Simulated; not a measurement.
Problem. The mean radii <r> (bohr) of the occupied orbitals of an atom or ion are listed with their occupations. Method: Dirac Kohn-Sham, PBE, spin-unpolarised, spherical densities, point nucleus; computed with a radial shooting solver on a logarithmic mesh with Libxc functionals.

orbital  occ.      <r>
1s1/2       2  0.01081
2s1/2       2  0.04451
2p1/2       2  0.03519
2p3/2       4  0.04757
3s1/2       2   0.1172
3p1/2       2   0.1092
3p3/2       4   0.1313
3d3/2       4   0.1122
3d5/2       6   0.1184
4s1/2       2   0.2521
4p1/2       2   0.2487
4p3/2       4   0.2898
4d3/2       4   0.2821
4d5/2       6   0.2934
4f5/2       6   0.2738
4f7/2       8   0.2791
5s1/2       2   0.5054
5p1/2       2   0.5179
5p3/2       4   0.6019
5d3/2       4   0.6471
5d5/2       6   0.6741
6s1/2       2    1.081
6p1/2       2    1.181
6p3/2       4    1.436
5f5/2       6   0.8526
5f7/2       8   0.8765
7s1/2       1    2.676
6d3/2       3    2.008

Name the element and its charge. Open shells, if any, fill j = l - 1/2 first.

Solution. Z = 106, seaborgium, charge +2: Sg2+ in [Rn] 5f14 6d3 7s1. The 1s radius gives Z: for a bare nucleus <r> = (2 gamma + 1)/(2Z) with gamma = sqrt(1 - (Z/c)^2), 0.0107 bohr for Z = 106, and screening makes it slightly larger (0.01081 here). The occupations add up to 104, and the charge is Z minus that.

Timing: the calculation behind this took 0.24 s (wall time) on one thread of Arm Neoverse V1. The host was shared, so the time is rough.
